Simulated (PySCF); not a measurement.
**Dipole response of Rn (radon, neutral)**

[Xe] 4f14 5d10 6s2 6p5 7s1, high-spin 3P determinant (an excited configuration). All numbers are calculated (PySCF 2.14, a scalar-relativistic core potential, in aug-cc-pVQZ-PP with ECP60MDF (7s7p5d3f2g, 92 functions)). Coupled (time-dependent) response in atomic units; α is the mean over directions.

```csv
method,mean α (bohr³),"α xx, yy, zz",C₆ (like pair),S(−4)
UHF,423.0,"542.4, 363.4, 363.4",7113,180400
PBE,306.7,"377.8, 271.2, 271.2",4789,84560
PBE0,340.3,"422.7, 299.1, 299.1",5498,105200
```

S(−4) is the Cauchy moment in α(ω) = α(0) + S(−4) ω² + …

Spin-orbit coupling is absent.

α(iu) at UHF:

```csv
u (hartree),α(iu) (bohr³)
0,423.0
0.0500,212.0
0.100,95.67
0.200,41.14
0.300,27.00
0.500,16.20
0.750,10.28
1.00,7.164
1.50,4.154
2.00,2.783
3.00,1.555
5.00,0.7044
```

A single London oscillator, α(iu) = α/(1 + u²/ω²), gives C₆ = (3/4) ω α². Matching the computed C₆ needs ω = 4 × 7113 / (3 × 423.0²) = 0.0530 hartree.

The components differ because the open shell of this determinant is not spherical; for a pure term their mean is the scalar polarisability.

Energies and moments cover only the electrons outside the core potential. Spin-orbit coupling, absent here, splits the open shell strongly. The outer electron is Rydberg-like, and this basis confines it to a smaller radius and binds it less than a complete one would.
